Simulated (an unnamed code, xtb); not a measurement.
**Two structures of FGeH6NP+**

Structure X: `[NH3+][Ge@H]([F])[PH2]`, a singlet. Structure Y: a singlet given by its coordinates. Both are isolated ions in the gas phase, relaxed with PBE0-D3(BJ)/def2-SVP; the shapes shown needn't be the lowest conformers.

X (Å):

```xyz
10

F     0.1766   -1.9772   -0.3067
Ge   -0.1080   -0.3916    0.3161
N    -1.2171   -1.0996    1.8600
P     1.7172    0.6065    1.2708
H    -2.1589   -0.6951    1.9155
H    -0.7736   -0.9672    2.7762
H    -1.3276   -2.1122    1.7157
H    -1.1725    0.3140   -0.5224
H     2.5520   -0.4602    0.8187
H     1.9120    1.4177    0.1127
```

Y (Å):

```csv
atom,x (Å),y (Å),z (Å)
F,-1.1405,-0.5983,-1.0725
Ge,-0.1079,-1.1903,0.2214
N,0.4494,-2.7750,-1.1482
P,1.7545,0.3837,-0.8089
H,1.4385,-3.0317,-1.2094
H,0.1269,-2.5010,-2.0825
H,-0.0577,-3.6316,-0.9023
H,3.0944,0.3883,-0.3505
H,1.3631,1.7166,-0.5383
H,1.9238,0.4342,-2.2149
```

Close contacts (Å): F1–Ge2 1.76, Ge2–N3 2.17, Ge2–P4 2.65, N3–H5 1.02, N3–H6 1.03, N3–H7 1.03, P4–H8 1.42, P4–H9 1.42, P4–H10 1.42.

Energies in hartree; the thermal terms are from PBE0-D3(BJ)/def2-SVP harmonic frequencies (ideal gas, rigid rotor, one conformer each, 298.15 K, 1 atm) and include the zero-point energy:

|  | X | Y |
| --- | --- | --- |
| E, CCSD(T)/def2-SVP | −2573.586720 | −2573.586737 |
| E, MP2/def2-SVP | −2573.532261 | −2573.529002 |
| E, MP2/def2-TZVPP | −2574.278294 | −2574.273828 |
| zero-point energy | 0.067820 | 0.067423 |
| H(298 K) − E | 0.076427 | 0.076854 |
| G(298 K) − E | 0.034700 | 0.033459 |

Q: Correct the CCSD(T) difference for the basis set by the MP2 change, then work out ΔE, ΔE₀, ΔH and ΔG for X → Y in kJ/mol (1 Eh = 2625.50 kJ/mol) and the equilibrium ratio [Y]/[X].

A: 1. Differences Y − X: CCSD(T) −0.000017, MP2 in the small set +0.003259, MP2 in the large set +0.004466 Eh.
2. ΔE = −0.000017 + (+0.004466 − (+0.003259)) = +0.001190 Eh = +3.12 kJ/mol.
3. ΔE₀ = ΔE + ΔZPE = +0.001190 + (−0.000397) Eh = +2.08 kJ/mol.
4. ΔH = ΔE + (+0.000427) Eh = +4.25 kJ/mol.
5. ΔG = ΔE + (−0.001241) Eh = −0.13 kJ/mol, so ΔS = (ΔH − ΔG)/T = +14.7 J/(mol K).
6. kT = 0.9442 mEh, so K = [Y]/[X] = exp(−ΔG/kT) = exp(+0.05) ≈ 1.1.

The two are too close for this level to say which is favoured. An error of 4 kJ/mol in ΔG would change K by a factor of 5. Mirror images and further conformers aren't counted.

Other levels gave ΔE = −107.6 (GFN2-xTB); +40.8 (HF/STO-3G, GFN2-xTB geometries); −26.2 (r2SCAN-D4/def2-SVP, GFN2-xTB geometries); −8.7 (PBE0-D3(BJ)/def2-SVP); −4.5 (HF/def2-SVP); +8.6 (MP2/def2-SVP); 0.0 (CCSD(T)/def2-SVP) kJ/mol. The correlated steps freeze 16 core orbitals; the filled d shell of Ge is correlated, in a basis made for valence electrons. Programs: unnamed code, xtb 6.7.1.

Wall times with 10 atoms in the input: unnamed code (12 runs), 0.14 to 68 s each. They ran on 2 threads of Intel Xeon 6975P-C (Granite Rapids). Each time covers all that its run computed. The hosts were shared, and the unnamed code was a development build.
